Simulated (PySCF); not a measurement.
**Spinor energies of Sg⁶⁸⁺ (seaborgium, charge +68)**

Start: [Kr] 4d2; 4d3/2 filled at m_j = +1/2, +3/2. Calculated with PySCF 2.14 in an uncontracted even-tempered set (15 s from 14 bohr⁻², ratio 2.8; 14 p from 18 bohr⁻², ratio 2.8; 9 d from 18 bohr⁻², ratio 2.8; 3 f from 64 bohr⁻², ratio 3): generalised Hartree-Fock with the X2C-1e Hamiltonian and a Gaussian nucleus; one run each with spin-orbit coupling (SO) switched off, then screened by Boettger's factors.

```tsv
spinor shell	electrons	ε, spin-free (eV)	ε, screened SO (eV)	weight of nominal j (screened SO)	rms radius, screened SO (bohr)
1s1/2	2	-170316.7	-170101.3	1.000	0.0120
2s1/2	2	-37418.3	-37344.6	1.000	0.0491
2p1/2	2	-30260.5	-36332.1	1.000	0.0405
2p3/2	4	-30260.5	-28366.1	1.000	0.0520
3s1/2	2	-12983.8	-12956.5	1.000	0.125
3p1/2	2	-11011.9	-12504.8	1.000	0.118
3p3/2	4	-11011.9	-10519.6	1.000	0.139
3d3/2	4	-9652.9	-9865.0	1.000	0.119
3d5/2	6	-9652.9	-9491.5	1.000	0.125
4s1/2	2	-6088.7	-6078.8	1.000	0.263
4p1/2	2	-5384.4	-5890.6	1.000	0.254
4p3/2	4	-5384.4	-5213.0	1.000	0.283
4d3/2	2	-4870.9	-4940.3	1.000	0.270
```

```csv
quantity,spin-free,screened SO
E (hartree),-36366.17226,-36611.01830
M_J,2,2
⟨J²⟩,8.000,6.002
⟨L²⟩,12.000,10.360
⟨S²⟩,2.000,1.886
```

Each row is a mean over spinors that exchange with the open shell spreads, by up to 28.003 eV (4p1/2).

Breit and QED terms are absent; they matter most for the inner s and p1/2 levels.

Densities and radii are taken from the X2C orbitals without a picture-change correction, which distorts them close to the nucleus.

Without spin-orbit coupling the j labels of p, d and f shells carry no meaning; the spin-free column gives the mean over the occupied spinors of each nl shell, and its ⟨J²⟩ belongs to a mixture of degenerate components.

Run times: of two timed runs behind this, the shorter took 11 s of wall time and the longer 23 s, on one thread of Arm Neoverse N1. The hosts were shared with other jobs. Work shared with other runs, such as the integrals, isn't counted.
